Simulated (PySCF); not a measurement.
Constitutional and geometric isomers with formula CH4S4. Gas-phase values, no solvent. One relaxed conformer stands for each flexible species; it need not be the lowest. Strings in code marks are SMILES. All members: neutral, multiplicity 1. Level: PBE0-D3(BJ)/def2-TZVP (PySCF). Delta-SCF ions had no search for a lower state.  The removal energy is E(N − 1 electrons) − E(N electrons) at the parent's geometry; ε(HOMO) is measured against the vacuum level.

```json
[
 {"species": "`SSC(S)S`", "−ε(HOMO) (eV)": "6.67", "vertical ionisation energy (Delta-SCF) (eV)": "8.55"},
 {"species": "`CSSSS`", "−ε(HOMO) (eV)": "6.90", "vertical ionisation energy (Delta-SCF) (eV)": "8.72"},
 {"species": "`SCSSS`", "−ε(HOMO) (eV)": "6.93", "vertical ionisation energy (Delta-SCF) (eV)": "withheld"},
 {"species": "`SC(S)(S)S`", "−ε(HOMO) (eV)": "6.95", "vertical ionisation energy (Delta-SCF) (eV)": "8.82"},
 {"species": "`SSCSS`", "−ε(HOMO) (eV)": "7.14", "vertical ionisation energy (Delta-SCF) (eV)": "8.99"}
]
```

Problem. Fit vertical ionisation energy (Delta-SCF) = a + b·x to the 4 complete rows by least squares, with x = −ε(HOMO) in eV. Give a, b and the rms residual, and predict the withheld value.

Solution. Means of the 4 rows: x̄ = 6.915, ȳ = 8.77 eV. Σ(x − x̄)² = 0.1121 and Σ(x − x̄)(y − ȳ) = 0.1059, so b = 0.945 and a = ȳ − b·x̄ = 2.235 eV. The rms residual is 0.021 eV. At x = 6.93 the line gives 8.78 eV. The run for `SCSSS` gave 8.78 eV, so the line is off by 0.00 eV, within twice the rms residual.

Codes: PySCF.
